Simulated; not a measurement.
## Molecular dynamics of BrFGeH₄

Input file:

```yaml
crystal:
  periodic: [false, false, false]
  atoms:
    - { symbol: Ge, position_ang: [-0.177407, -4.0e-06, -0.152473] }
    - { symbol: F, position_ang: [-0.016857, 1.0e-06, 1.951284] }
    - { symbol: H, position_ang: [1.371005, -1.4e-05, 0.005869] }
    - { symbol: H, position_ang: [-0.607591, 1.327656, -0.810505] }
    - { symbol: H, position_ang: [-0.6076, -1.327646, -0.810539] }
    - { symbol: Br, position_ang: [-2.634225, -3.0e-05, 1.091742] }
    - { symbol: H, position_ang: [-1.073825, 3.6e-05, 2.034322] }
basis:
  gaussian: { orbitals: def2-SVP }
hamiltonian:
  xc: pbe
md:
  timestep: 0.5
  n_steps: 200
  ensemble: nve
  temperature: 100.0
  initial_velocities: maxwell_boltzmann
  seed: 9953
```

Run as:

```bash
$ dft run input.yaml --threads 2 --pin off --max-ram 3072MiB --backend cpu --events-out ev --progress --plain --runs-dir out
```

It starts at the highest image of a converged band, a first-order saddle point between two minima.

Output, in part (one step line in 3, the closing report, with atoms numbered from 0):

```
md step     0: t =     0.00 fs  T =   100.0 K  F+E_penalty+E_count = -129306.84336482 eV  E_kin = 0.064630 eV  conserved = -129306.77873482 eV  (24 SCF iters)
md step     3: t =     1.50 fs  T =    93.8 K  F+E_penalty+E_count = -129306.83930362 eV  E_kin = 0.060594 eV  conserved = -129306.77871008 eV  (29 SCF iters)
md step     6: t =     3.00 fs  T =    80.2 K  F+E_penalty+E_count = -129306.83048226 eV  E_kin = 0.051816 eV  conserved = -129306.77866631 eV  (29 SCF iters)
md step     9: t =     4.50 fs  T =    67.9 K  F+E_penalty+E_count = -129306.82254058 eV  E_kin = 0.043885 eV  conserved = -129306.77865540 eV  (28 SCF iters)
md step    12: t =     6.00 fs  T =    59.3 K  F+E_penalty+E_count = -129306.81701551 eV  E_kin = 0.038335 eV  conserved = -129306.77868043 eV  (28 SCF iters)
md step    15: t =     7.50 fs  T =    49.9 K  F+E_penalty+E_count = -129306.81093146 eV  E_kin = 0.032238 eV  conserved = -129306.77869338 eV  (28 SCF iters)
md step    18: t =     9.00 fs  T =    37.1 K  F+E_penalty+E_count = -129306.80267506 eV  E_kin = 0.024006 eV  conserved = -129306.77866895 eV  (22 SCF iters)
md step    21: t =    10.50 fs  T =    25.9 K  F+E_penalty+E_count = -129306.79539713 eV  E_kin = 0.016765 eV  conserved = -129306.77863245 eV  (22 SCF iters)
md step    24: t =    12.00 fs  T =    23.6 K  F+E_penalty+E_count = -129306.79385744 eV  E_kin = 0.015233 eV  conserved = -129306.77862436 eV  (23 SCF iters)
md step    27: t =    13.50 fs  T =    31.6 K  F+E_penalty+E_count = -129306.79911006 eV  E_kin = 0.020455 eV  conserved = -129306.77865520 eV  (22 SCF iters)
md step    30: t =    15.00 fs  T =    44.0 K  F+E_penalty+E_count = -129306.80712295 eV  E_kin = 0.028430 eV  conserved = -129306.77869287 eV  (27 SCF iters)
md step    33: t =    16.50 fs  T =    53.1 K  F+E_penalty+E_count = -129306.81298678 eV  E_kin = 0.034290 eV  conserved = -129306.77869702 eV  (27 SCF iters)
md step    36: t =    18.00 fs  T =    57.9 K  F+E_penalty+E_count = -129306.81610418 eV  E_kin = 0.037434 eV  conserved = -129306.77867016 eV  (27 SCF iters)
md step    39: t =    19.50 fs  T =    63.6 K  F+E_penalty+E_count = -129306.81975736 eV  E_kin = 0.041098 eV  conserved = -129306.77865965 eV  (27 SCF iters)
md step    42: t =    21.00 fs  T =    72.0 K  F+E_penalty+E_count = -129306.82520037 eV  E_kin = 0.046511 eV  conserved = -129306.77868926 eV  (28 SCF iters)
md step    45: t =    22.50 fs  T =    77.4 K  F+E_penalty+E_count = -129306.82873793 eV  E_kin = 0.050016 eV  conserved = -129306.77872184 eV  (27 SCF iters)
md step    48: t =    24.00 fs  T =    73.6 K  F+E_penalty+E_count = -129306.82629596 eV  E_kin = 0.047581 eV  conserved = -129306.77871478 eV  (27 SCF iters)
md step    51: t =    25.50 fs  T =    62.1 K  F+E_penalty+E_count = -129306.81880421 eV  E_kin = 0.040128 eV  conserved = -129306.77867633 eV  (27 SCF iters)
md step    54: t =    27.00 fs  T =    50.5 K  F+E_penalty+E_count = -129306.81128980 eV  E_kin = 0.032641 eV  conserved = -129306.77864883 eV  (27 SCF iters)
md step    57: t =    28.50 fs  T =    44.3 K  F+E_penalty+E_count = -129306.80732122 eV  E_kin = 0.028661 eV  conserved = -129306.77866068 eV  (26 SCF iters)
md step    60: t =    30.00 fs  T =    41.3 K  F+E_penalty+E_count = -129306.80535348 eV  E_kin = 0.026661 eV  conserved = -129306.77869252 eV  (27 SCF iters)
md step    63: t =    31.50 fs  T =    35.1 K  F+E_penalty+E_count = -129306.80138103 eV  E_kin = 0.022685 eV  conserved = -129306.77869573 eV  (27 SCF iters)
md step    66: t =    33.00 fs  T =    25.5 K  F+E_penalty+E_count = -129306.79516150 eV  E_kin = 0.016502 eV  conserved = -129306.77865927 eV  (28 SCF iters)
md step    69: t =    34.50 fs  T =    19.7 K  F+E_penalty+E_count = -129306.79137671 eV  E_kin = 0.012744 eV  conserved = -129306.77863294 eV  (22 SCF iters)
md step    72: t =    36.00 fs  T =    22.9 K  F+E_penalty+E_count = -129306.79342206 eV  E_kin = 0.014772 eV  conserved = -129306.77865007 eV  (22 SCF iters)
md step    75: t =    37.50 fs  T =    31.8 K  F+E_penalty+E_count = -129306.79921289 eV  E_kin = 0.020530 eV  conserved = -129306.77868263 eV  (28 SCF iters)
md step    78: t =    39.00 fs  T =    39.9 K  F+E_penalty+E_count = -129306.80449919 eV  E_kin = 0.025807 eV  conserved = -129306.77869202 eV  (25 SCF iters)
md step    81: t =    40.50 fs  T =    45.1 K  F+E_penalty+E_count = -129306.80784129 eV  E_kin = 0.029165 eV  conserved = -129306.77867659 eV  (27 SCF iters)
md step    84: t =    42.00 fs  T =    50.2 K  F+E_penalty+E_count = -129306.81108642 eV  E_kin = 0.032425 eV  conserved = -129306.77866134 eV  (27 SCF iters)
md step    87: t =    43.50 fs  T =    58.1 K  F+E_penalty+E_count = -129306.81618552 eV  E_kin = 0.037522 eV  conserved = -129306.77866309 eV  (27 SCF iters)
md step    90: t =    45.00 fs  T =    68.3 K  F+E_penalty+E_count = -129306.82284392 eV  E_kin = 0.044166 eV  conserved = -129306.77867810 eV  (28 SCF iters)
md step    93: t =    46.50 fs  T =    77.6 K  F+E_penalty+E_count = -129306.82887916 eV  E_kin = 0.050182 eV  conserved = -129306.77869686 eV  (27 SCF iters)
md step    96: t =    48.00 fs  T =    82.0 K  F+E_penalty+E_count = -129306.83168200 eV  E_kin = 0.052977 eV  conserved = -129306.77870508 eV  (27 SCF iters)
md step    99: t =    49.50 fs  T =    80.1 K  F+E_penalty+E_count = -129306.83043084 eV  E_kin = 0.051746 eV  conserved = -129306.77868452 eV  (27 SCF iters)
md step   102: t =    51.00 fs  T =    76.4 K  F+E_penalty+E_count = -129306.82802950 eV  E_kin = 0.049374 eV  conserved = -129306.77865574 eV  (27 SCF iters)
md step   105: t =    52.50 fs  T =    76.8 K  F+E_penalty+E_count = -129306.82829056 eV  E_kin = 0.049632 eV  conserved = -129306.77865819 eV  (27 SCF iters)
md step   108: t =    54.00 fs  T =    81.0 K  F+E_penalty+E_count = -129306.83100844 eV  E_kin = 0.052321 eV  conserved = -129306.77868697 eV  (27 SCF iters)
md step   111: t =    55.50 fs  T =    83.1 K  F+E_penalty+E_count = -129306.83244069 eV  E_kin = 0.053736 eV  conserved = -129306.77870436 eV  (27 SCF iters)
md step   114: t =    57.00 fs  T =    79.9 K  F+E_penalty+E_count = -129306.83031408 eV  E_kin = 0.051630 eV  conserved = -129306.77868363 eV  (25 SCF iters)
md step   117: t =    58.50 fs  T =    75.6 K  F+E_penalty+E_count = -129306.82748272 eV  E_kin = 0.048844 eV  conserved = -129306.77863897 eV  (25 SCF iters)
md step   120: t =    60.00 fs  T =    78.9 K  F+E_penalty+E_count = -129306.82960136 eV  E_kin = 0.050968 eV  conserved = -129306.77863366 eV  (22 SCF iters)
md step   123: t =    61.50 fs  T =    90.6 K  F+E_penalty+E_count = -129306.83722950 eV  E_kin = 0.058547 eV  conserved = -129306.77868216 eV  (22 SCF iters)
md step   126: t =    63.00 fs  T =   101.7 K  F+E_penalty+E_count = -129306.84440740 eV  E_kin = 0.065701 eV  conserved = -129306.77870689 eV  (26 SCF iters)
md step   129: t =    64.50 fs  T =   107.4 K  F+E_penalty+E_count = -129306.84807992 eV  E_kin = 0.069409 eV  conserved = -129306.77867085 eV  (27 SCF iters)
md step   132: t =    66.00 fs  T =   114.7 K  F+E_penalty+E_count = -129306.85274549 eV  E_kin = 0.074114 eV  conserved = -129306.77863146 eV  (27 SCF iters)
md step   135: t =    67.50 fs  T =   131.1 K  F+E_penalty+E_count = -129306.86335198 eV  E_kin = 0.084704 eV  conserved = -129306.77864822 eV  (26 SCF iters)
md step   138: t =    69.00 fs  T =   153.3 K  F+E_penalty+E_count = -129306.87778291 eV  E_kin = 0.099089 eV  conserved = -129306.77869392 eV  (26 SCF iters)
md step   141: t =    70.50 fs  T =   172.6 K  F+E_penalty+E_count = -129306.89026062 eV  E_kin = 0.111563 eV  conserved = -129306.77869793 eV  (25 SCF iters)
md step   144: t =    72.00 fs  T =   187.4 K  F+E_penalty+E_count = -129306.89979788 eV  E_kin = 0.121124 eV  conserved = -129306.77867424 eV  (25 SCF iters)
md step   147: t =    73.50 fs  T =   201.6 K  F+E_penalty+E_count = -129306.90895813 eV  E_kin = 0.130284 eV  conserved = -129306.77867400 eV  (25 SCF iters)
md step   150: t =    75.00 fs  T =   216.0 K  F+E_penalty+E_count = -129306.91827553 eV  E_kin = 0.139602 eV  conserved = -129306.77867359 eV  (26 SCF iters)
md step   153: t =    76.50 fs  T =   231.3 K  F+E_penalty+E_count = -129306.92815405 eV  E_kin = 0.149489 eV  conserved = -129306.77866505 eV  (27 SCF iters)
md step   156: t =    78.00 fs  T =   248.9 K  F+E_penalty+E_count = -129306.93954034 eV  E_kin = 0.160859 eV  conserved = -129306.77868102 eV  (28 SCF iters)
md step   159: t =    79.50 fs  T =   265.4 K  F+E_penalty+E_count = -129306.95024986 eV  E_kin = 0.171540 eV  conserved = -129306.77871001 eV  (27 SCF iters)
md step   162: t =    81.00 fs  T =   275.8 K  F+E_penalty+E_count = -129306.95693968 eV  E_kin = 0.178255 eV  conserved = -129306.77868469 eV  (25 SCF iters)
md step   165: t =    82.50 fs  T =   285.5 K  F+E_penalty+E_count = -129306.96313034 eV  E_kin = 0.184509 eV  conserved = -129306.77862088 eV  (26 SCF iters)
md step   168: t =    84.00 fs  T =   305.7 K  F+E_penalty+E_count = -129306.97621258 eV  E_kin = 0.197566 eV  conserved = -129306.77864609 eV  (25 SCF iters)
md step   171: t =    85.50 fs  T =   332.3 K  F+E_penalty+E_count = -129306.99343887 eV  E_kin = 0.214738 eV  conserved = -129306.77870057 eV  (26 SCF iters)
md step   174: t =    87.00 fs  T =   355.7 K  F+E_penalty+E_count = -129307.00855364 eV  E_kin = 0.229883 eV  conserved = -129306.77867091 eV  (27 SCF iters)
md step   177: t =    88.50 fs  T =   380.8 K  F+E_penalty+E_count = -129307.02472384 eV  E_kin = 0.246087 eV  conserved = -129306.77863719 eV  (26 SCF iters)
md step   180: t =    90.00 fs  T =   413.7 K  F+E_penalty+E_count = -129307.04605186 eV  E_kin = 0.267393 eV  conserved = -129306.77865935 eV  (25 SCF iters)
md step   183: t =    91.50 fs  T =   451.8 K  F+E_penalty+E_count = -129307.07067190 eV  E_kin = 0.292019 eV  conserved = -129306.77865277 eV  (25 SCF iters)
md step   186: t =    93.00 fs  T =   496.6 K  F+E_penalty+E_count = -129307.09959816 eV  E_kin = 0.320964 eV  conserved = -129306.77863380 eV  (25 SCF iters)
md step   189: t =    94.50 fs  T =   549.8 K  F+E_penalty+E_count = -129307.13403895 eV  E_kin = 0.355336 eV  conserved = -129306.77870304 eV  (25 SCF iters)
md step   192: t =    96.00 fs  T =   599.7 K  F+E_penalty+E_count = -129307.16631208 eV  E_kin = 0.387607 eV  conserved = -129306.77870486 eV  (25 SCF iters)
md step   195: t =    97.50 fs  T =   646.2 K  F+E_penalty+E_count = -129307.19629133 eV  E_kin = 0.417662 eV  conserved = -129306.77862955 eV  (25 SCF iters)
md step   198: t =    99.00 fs  T =   702.3 K  F+E_penalty+E_count = -129307.23256275 eV  E_kin = 0.453917 eV  conserved = -129306.77864588 eV  (25 SCF iters)
md step   200: t =   100.00 fs  T =   744.5 K  F+E_penalty+E_count = -129307.25985729 eV  E_kin = 0.481165 eV  conserved = -129306.77869229 eV  (25 SCF iters)
Total energy: -129307.25988908 eV, -4751.9541533148 hartree
Atom 0 at    -0.335018    -0.006414    -0.170076 Å, force    -0.263869     0.062917    -0.344119 eV/Å
Atom 1 at     0.080644     0.053424     2.314936 Å, force     0.012483     0.277984     0.740340 eV/Å
Atom 2 at     1.018871    -0.558080     0.350421 Å, force    -0.258860    -0.048036    -0.056937 eV/Å
Atom 3 at    -0.231071     1.473223    -0.618527 Å, force     0.025634    -0.008964     0.171514 eV/Å
Atom 4 at    -0.763929    -0.874976    -1.364857 Å, force    -0.136777    -0.129052    -0.234110 eV/Å
Atom 5 at    -2.515170    -0.009554     1.016300 Å, force     0.541129    -0.076399    -0.245327 eV/Å
Atom 6 at    -0.860544     0.169758     2.446729 Å, force     0.080260    -0.078450    -0.031361 eV/Å
Dipole moment:     0.142002     0.036644    -0.107389 e Å
```

The run went to its last step. The conserved energy stayed within 0.018 meV per atom of its start (net change 0.0061 meV per atom), so the integration is sound. The kinetic energy rose, since the run started high on the potential surface and went downhill. It ends in pieces (BrGeH3 + FH), so much of that is their flight and rotation, not heat. A run of 0.1 ps of so small a system gives no equilibrium averages. The orbitals stay closed-shell, which can raise the energy where a bond breaks towards radicals; this wasn't checked here.

Between its relaxed ends the band would form Ge1–Br6, F2–H7 and break Ge1–F2, Br6–H7. These pairs go: Ge1–Br6 2.75 → 2.48 Å, F2–H7 1.06 → 0.96 Å, Ge1–F2 2.11 → 2.52 Å, Br6–H7 1.82 → 2.19 Å. In the last frame they stand as after the step (other bonds may differ from the relaxed reactants and products). It ends as BrGeH3 + FH. Pairs count as bonded within 1.25 times the sum of covalent radii (0.12 Å more for H–H).

Last frame:

```xyz
7
Properties=species:S:1:pos:R:3
Ge -0.335 -0.006 -0.170
F 0.081 0.053 2.315
H 1.019 -0.558 0.350
H -0.231 1.473 -0.619
H -0.764 -0.875 -1.365
Br -2.515 -0.010 1.016
H -0.861 0.170 2.447
```

Run time: 4.4 min on 2 threads of Intel(R) Xeon(R) Platinum 8259CL CPU @ 2.50GHz (Skylake/Cascade Lake), on a shared host, peak memory 0.16 GiB.
